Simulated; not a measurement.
Reactions of C$_{3}$H$_{9}$BSi (`CBC=C[SiH3]`).

Calculated with an electronic-structure code (gas phase, PBE0-D4/def2-TZVP geometries, no zero-point term in ΔE). CBS: MP2 limit from def2 TZ/QZ plus the TZ coupled-cluster correction, frozen cores. This one scheme is used for every species. Double bonds are as drawn, so ΔE can hold a change between cis and trans. Functionals use def2-TZVPP. B3LYP here is the variant with VWN-RPA as its local correlation; programs differ in this. def2 core potentials past Kr. For I, Sb, Se outer-core shells are correlated without core-valence functions, which leaves a few kJ/mol of doubt a bond. Scalar relativity is left out up to krypton. One conformer a species, not always the lowest.

```json
{"reaction": "`CB/C=C/[SiH3]` + `N=CS` → `C/N=C/S` + `B/C=C/[SiH3]`", "CCSD(T)/CBS(def2) (eV)": "0.73"}
{"reaction": "`CB/C=C/[SiH3]` + `CSC` → `CBCSC` + `C=C[SiH3]`", "CCSD(T)/CBS(def2) (eV)": "0.11"}
{"reaction": "`CB/C=C/[SiH3]` + `B[Se]CF` → `CB[Se]CF` + `B/C=C/[SiH3]`", "CCSD(T)/CBS(def2) (eV)": "0.00"}
{"reaction": "`CB/C=C/[SiH3]` + `CSS` → `CSSC` + `B/C=C/[SiH3]`", "CCSD(T)/CBS(def2) (eV)": "0.47"}
{"reaction": "`CB/C=C/[SiH3]` + H₂O → `CBO` + `C=C[SiH3]`", "CCSD(T)/CBS(def2) (eV)": "?"}
{"reaction": "`CB/C=C/[SiH3]` + `O[SiH](S)Cl` → `O[SiH]([SiH3])S` + `CB/C=C/Cl`", "CCSD(T)/CBS(def2) (eV)": "1.61"}
{"reaction": "`CB/C=C/[SiH3]` + `[SbH2][I]` → `C[BH][SbH2]` + `[SiH3]/C=C/I`", "CCSD(T)/CBS(def2) (eV)": "1.39"}
{"reaction": "`CB/C=C/[SiH3]` + `CC(N)N` → `CBC(C)N` + `N/C=C/[SiH3]`", "CCSD(T)/CBS(def2) (eV)": "?"}
{"reaction": "`CB/C=C/[SiH3]` + `CNC` → `CBN(C)C` + `C=C[SiH3]`", "CCSD(T)/CBS(def2) (eV)": "-1.37"}
{"reaction": "`CB/C=C/[SiH3]` + `N[SiH](N)Cl` → `N[SiH](N)[SiH3]` + `CB/C=C/Cl`", "CCSD(T)/CBS(def2) (eV)": "?"}
```

Fill in the missing values. (Estimate.)

The calculation gave: `CB/C=C/[SiH3]` + H₂O → `CBO` + `C=C[SiH3]`: -1.27 eV; `CB/C=C/[SiH3]` + `CC(N)N` → `CBC(C)N` + `N/C=C/[SiH3]`: +0.06 eV; `CB/C=C/[SiH3]` + `N[SiH](N)Cl` → `N[SiH](N)[SiH3]` + `CB/C=C/Cl`: +1.78 eV.

Largest T1 diagnostic: 0.014, for `C[BH][SbH2]`.

Wall-clock times of runs on species here (3 to 15 atoms): PBE0-D4/def2-TZVPP single point (26 runs), 0.2 to 9.5 s each on 2 to 4 threads; PBE0-D4/def2-TZVP vibrational analysis (20 runs), 0.8 s to 9.3 min each on 2 to 4 threads, plus one NVIDIA H100 GPU for one of the runs. They ran on various AMD EPYC, Arm Neoverse and Intel Xeon processors (where recorded). Some hosts and some GPUs were shared, so the times are rough. The program was a development build.
